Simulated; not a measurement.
The numbers below are computed, except where a source is named.
At28+, configuration [Kr] 4d10 4f11. Level of theory: scalar-relativistic Kohn-Sham, LDA (Slater exchange, VWN5 correlation), spin-polarised, spherical densities, finite nucleus; open shells are filled with parallel spins first (spin-orbit coupling, left out, can overturn this in heavy ions); Fermi nuclear charge, rms radius 5.5391 fm (a radial shooting solver on a logarithmic mesh with Libxc functionals).

X-ray form factor f0, the Fourier transform of the density (f0(0) = 57):

sin(theta)/lambda (1/angstrom),f0 (electrons)
0.05,56.900
0.1,56.603
0.15,56.113
0.2,55.437
0.25,54.586
0.3,53.573
0.4,51.122
0.5,48.221
0.6,45.021
0.8,38.308
1,31.989
1.25,25.536
1.5,20.947
2,15.885

Cost: the run behind this took 0.22 s of wall time on one thread (processor not recorded).
